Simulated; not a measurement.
The actinium ion Ac14+, 75 electrons, occupied as [Xe] 4f14 5d7. Calculated with a radial shooting solver on a logarithmic mesh with Libxc functionals: Dirac Kohn-Sham, LB94 model potential, spin-unpolarised, spherical densities, finite nucleus; open shells fill j = l - 1/2 first; Fermi nuclear charge, rms radius 5.6697 fm.

Unscreened Slater integrals over Kohn-Sham orbitals (eV). Large and small components are both included.

integral          value
F0(5d5/2,5d5/2)  27.030
F2(5d5/2,5d5/2)  14.465
F4(5d5/2,5d5/2)  9.9230
F0(5d5/2,5d3/2)  27.358
F2(5d5/2,5d3/2)  14.613
G2(5d5/2,5d3/2)  14.574
G4(5d5/2,5d3/2)  9.9974
F0(5d5/2,5p3/2)  28.554
F2(5d5/2,5p3/2)  15.123
G1(5d5/2,5p3/2)  19.008
G3(5d5/2,5p3/2)  12.051
F0(5d5/2,5p1/2)  29.596
G3(5d5/2,5p1/2)  11.189
F0(5d3/2,5d3/2)  27.704
F2(5d3/2,5d3/2)  14.794
F0(5d3/2,5p3/2)  28.964
F2(5d3/2,5p3/2)  15.416
G1(5d3/2,5p3/2)  19.531
G3(5d3/2,5p3/2)  12.390
F0(5d3/2,5p1/2)  30.075
G1(5d3/2,5p1/2)  18.611
F0(5p3/2,5p3/2)  30.467
F2(5p3/2,5p3/2)  16.473
F0(5p3/2,5p1/2)  31.828
G2(5p3/2,5p1/2)  16.379
F0(5p1/2,5p1/2)  33.500

The calculation behind this took 0.16 s of wall time on one thread (processor not recorded).
